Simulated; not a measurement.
Frontier orbitals of C2H3AlFNO (`[CH3][Al]([F])[N]=C=O`).

```xyz
9

C     1.543   -0.716   -0.162
Al   -0.218   -0.164   -0.710
F    -0.792   -0.468   -2.221
N    -1.315    0.695    0.371
C    -2.088    1.277    1.072
O    -2.836    1.844    1.762
H     2.142    0.149    0.140
H     1.488   -1.378    0.706
H     2.076   -1.239   -0.958
```

Total charge 0; spin multiplicity 1. The geometry is a stationary point of PBE0-D4/def2-TZVP. It is one conformer, not always the lowest. Basis def2-TZVPP.

```
functional  HOMO (eV)  LUMO (eV)  gap (eV)
       PBE      -7.31      -1.55      5.76
    B97M-V      -7.62      -1.32      6.30
      PBE0      -8.73      -0.74      7.99
   r2SCAN0      -8.95      -0.53      8.42
   ωB97M-V     -10.98       0.88     11.86
        HF     -12.11       2.03     14.14
```

From PBE to PBE0 the HOMO moves by −1.42 eV and the LUMO by +0.80 eV, and with ωB97M-V by −3.67 and +2.43 eV, so the gap grows from 5.76 to 11.86 eV with exact exchange. A positive LUMO is unbound and depends on the basis.

Wall times of runs on this molecule (9 atoms): PBE0-D4/def2-TZVPP single point, 1.5 s; B97M-V/def2-TZVPP single point, 2.9 s; PBE0-D4/def2-TZVP relaxation, 17 s; PBE0-D4/def2-TZVP vibrational analysis, 68 s. They ran on 4 threads of Intel Xeon Platinum 8581C. The hosts were shared with other jobs. The program was a development build.
